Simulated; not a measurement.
Species: MgO, net charge 0, triplet state. 
Structure (B3LYP-D3(BJ)/def2-TZVP minimum search):
```xyz
2

Mg     0.0000     0.0000    -0.7564
O      0.0000     0.0000     1.1347
```
Charge 0, spin multiplicity 3.

Property: vertical ionisation energy (to the doublet state of charge +1; each state is the SCF solution reached for its spin), in eV. Correlated levels leave the core frozen; radicals and triplets are spin-unrestricted; no spin-orbit term is included. Non-relativistic. Basis-set limits of correlation are two-point, X^-3; Hartree-Fock from the larger set.

```
level                                 program  vertical ionisation energy (eV)
------------------------------------  -------  -------------------------------
SVWN5/def2-TZVPD                      unnamed                             7.87
PBE/def2-TZVPD                        unnamed                             7.77
r2SCAN/def2-TZVPD                     unnamed                              ___
B3LYP/def2-TZVPD                      unnamed                              ___
PBE0/def2-TZVPD                       unnamed                             7.84
BHLYP/def2-TZVPD                      unnamed                              ___
CAM-B3LYP/def2-TZVPD                  unnamed                              ___
wB97X-V/def2-TZVPD                    unnamed                             7.73
CCSD/def2-SVPD                        unnamed                             7.63
CCSD/def2-TZVPPD                      unnamed                             7.63
CCSD/def2-QZVPPD                      unnamed                             7.62
CCSD(T)/def2-TZVPPD                   unnamed                             7.61
CCSD(T)/def2-QZVPPD                   unnamed                             7.61
CCSD(T)/CBS(def2-TZVPPD,def2-QZVPPD)  unnamed                             7.62
```

Question: What belongs in the gaps?

Answer: 
- r2SCAN/def2-TZVPD, vertical ionisation energy (eV): 7.79
- B3LYP/def2-TZVPD, vertical ionisation energy (eV): 7.93
- BHLYP/def2-TZVPD, vertical ionisation energy (eV): 7.89
- CAM-B3LYP/def2-TZVPD, vertical ionisation energy (eV): 7.97
